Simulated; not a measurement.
Ac66+, 23 electrons, occupied as [Ar] 3d5 (the NIST ground configuration). All-electron calculation, scalar-relativistic Kohn-Sham, SCAN, spin-polarised, spherical densities, finite nucleus; open shells are filled with parallel spins first (spin-orbit coupling, left out, can overturn this in heavy ions); meta-GGA in the generalised Kohn-Sham scheme; Fermi nuclear charge, rms radius 5.6697 fm. Program: a radial shooting solver on a logarithmic mesh with Libxc functionals.

Normalised radial functions P(r) = r R(r), r in bohr:

```
   r/bohr * 3s up, o 3s down, + 3d up (the largest magnitude, 2.96, reaches the edge; | marks zero, & curves that meet)
  0.00165                             +      &
 0.001845                             +      &
 0.002048                             +      o*
  0.00229                             +       &
 0.002541                             +       &
 0.002842                             +        &
 0.003154                             +        &
 0.003528                             +         &
 0.003914                             +         &
 0.004343                             +         &
 0.004858                             +         &
  0.00539                             +         &
 0.006029                             +         &
  0.00669                             +         &
 0.007483                             +         &
 0.008303                             +        &
 0.009287                             +       &
  0.01031                             +      o*
  0.01143                             |+    &
  0.01279                             |+   &
  0.01419                             |+ &
  0.01587                             |&
  0.01761                            &| +
   0.0197                         &   | +
  0.02186                       &     |  +
  0.02445                    &        |  +
  0.02713                  &          |   +
   0.0301                &            |    +
  0.03367              &              |     +
  0.03736             &               |       +
  0.04179             &               |        +
  0.04637              &              |          +
  0.05186                &            |            +
  0.05755                   &         |               +
  0.06437                        &    |                 +
  0.07142                             &                   +
  0.07925                             |     &               +
  0.08864                             |           &           +
  0.09836                             |                 &      +
     0.11                             |                     &   +
   0.1221                             |                        o&
   0.1365                             |                        + &
   0.1515                             |                      +   &
   0.1695                             |                   +   &
    0.188                             |                +   &
   0.2086                             |             +  &
   0.2334                             |          + &
    0.259                             |       +&
   0.2896                             |    &o
   0.3214                             |  &
   0.3595                             | &
   0.3989                             |&
   0.4461                             &
    0.495                             &
```

3s up: eigenvalue -9269.0 eV, 2 radial nodes at r = 0.0166, 0.0711 bohr, <r> = 0.149 bohr, 90 % of the charge inside 0.218 bohr. 3s down: eigenvalue -9220.8 eV, 2 radial nodes at r = 0.0166, 0.0711 bohr, <r> = 0.149 bohr, 90 % of the charge inside 0.218 bohr. 3d up: eigenvalue -7629.1 eV, 0 radial nodes, <r> = 0.135 bohr, 90 % of the charge inside 0.206 bohr.

Run time: the calculation behind this took 0.11 s of wall time on one thread (processor not recorded).
